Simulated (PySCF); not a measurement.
F₄OW, triplet, geometry from GFN2-xTB (such geometries of metal compounds can be far from the true shape) (an excited state: this d⁰ tungsten(VI) molecule has a closed-shell singlet ground state) (core potentials on W).

Here is a job for PySCF.
```python
from pyscf import gto, scf, dft

mol = gto.Mole()
mol.atom = '''
    W     0.005982   -0.119436    0.006868
    O     0.771866   -0.294012    1.585369
    F    -1.384011    0.593294   -0.988063
    F     0.840760    1.655764    0.577823
    F     1.083755    0.380215   -1.469503
    F    -1.275795   -1.385898    0.414055
'''
mol.basis = 'def2-svp'
mol.ecp = {'W': 'def2-svp'}
mol.charge = 0
mol.spin = 2
mol.verbose = 4
mol.build()

mf = dft.UKS(mol)
mf.xc = 'pbe'
mf.disp = 'd4'
mf = mf.density_fit(auxbasis='def2-universal-jkfit')
mf.kernel()
```

**Question.** Give the Mulliken (on the basis functions themselves) charges in atom order at the level DF-PBE-D4/def2-SVP in PySCF.

**Answer.** W1 1.11, O2 -0.18, F3 -0.25, F4 -0.19, F5 -0.25, F6 -0.23

**Question.** Give the energy of the highest occupied alpha orbital at the level DF-PBE-D4/def2-SVP.

**Answer.** -6.33 eV

**Question.** Give the dipole moment at the level DF-PBE-D4/def2-SVP.

**Answer.** 1.45 D

**Question.** Estimate the nuclear repulsion energy that DF-PBE-D4/def2-SVP returns for this input.

**Answer.** 319.4387 Eh

**Question.** What total energy does DF-PBE-D4/def2-SVP give?

**Answer.** -541.022543 Ha

These values belong to the triplet on which the SCF converged, which isn't shown to be the lowest triplet. Its highest occupied alpha orbital lies above the lowest empty beta orbital, in line with an excited state.
